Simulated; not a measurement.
Harmonic frequencies (cm⁻¹) at PBE0-D4/def2-TZVP from the program: 94, 227, 408, 453, 633, 711, 801, 848, 923, 945, 1002, 1046, 1186, 1286, 1418, 1674, 2604, 2711, 3162, 3192, 3254.

Each molecule was computed in one conformer, which needn't be the lowest.

Task: Which molecule is it?
A. `BSC=C`
B. `BC(C)=S`
C. `BC(=C)S`
D. `CBC=S`

Result: A.

Wall-clock times of runs on species here: PBE0-D4/def2-TZVP vibrational analysis (4 runs), 98 s to 2.1 min each. They ran on 2 threads of various AMD EPYC and Arm Neoverse processors. Shared hosts; development build.
